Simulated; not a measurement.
Sr+, 37 electrons, occupied as [Kr] 5s1.

Calculated with a radial shooting solver on a logarithmic mesh with Libxc functionals: Dirac Kohn-Sham, SOGGA, spin-unpolarised, spherical densities, finite nucleus; Fermi nuclear charge, rms radius 4.224 fm.

Energy parts (eV):
total: -86460.164
kinetic: 89057.879
electron-nucleus: -208479.420
Hartree: 35755.940
exchange-correlation: -2794.563

Orbitals (lengths in bohr, moments of r in powers of bohr; <r^-3> diverges for s and p1/2):
orbital  occ.  eigenvalue (eV)      <r>  <r^-3>     <r^2>       <r^4>
1s1/2       2        -15925.69  0.03918       -  0.002069  0.00001105
2s1/2       2        -2161.597   0.1723       -   0.03505    0.002124
2p1/2       2        -1968.187   0.1475       -   0.02671    0.001437
2p3/2       4        -1899.852   0.1517    1711   0.02812    0.001576
3s1/2       2        -339.4571   0.4922       -    0.2783      0.1216
3p1/2       2        -269.2171   0.4916       -    0.2824      0.1328
3p3/2       4        -258.7335   0.5021   265.3    0.2944      0.1442
3d3/2       4        -135.3212   0.4963   36.24    0.3004      0.1845
3d5/2       6        -133.4912   0.4999   34.85    0.3048      0.1898
4s1/2       2         -47.1181    1.356       -     2.089       6.746
4p1/2       2         -29.8247    1.538       -     2.724       12.14
4p3/2       4         -28.6530    1.571   29.73     2.843       13.24
5s1/2       1          -8.2155    3.907       -     17.21       447.0

The highest occupied level is 5s1/2 at -8.216 eV. The density falls to 0.001 e/bohr^3 at r = 4.48 bohr. Summed over all electrons, <r^2> = 43.78 bohr^2, which gives a Langevin (diamagnetic) susceptibility term of -34.7 x 10^-6 cm^3/mol. For comparison, the ionisation energy in NIST's Atomic Spectra Database is 11.030 eV (measured). In exact Kohn-Sham theory the highest level is minus the ionisation energy, but local and semilocal functionals leave it too shallow, through self-interaction and a potential that decays too fast; potentials with the right tail come closer.

Beside tabulated values, note that spin-unpolarised runs miss the spin-polarisation part of the exchange energy of open shells.

Cost: the run behind this needed 0.14 s on one thread (processor not recorded).
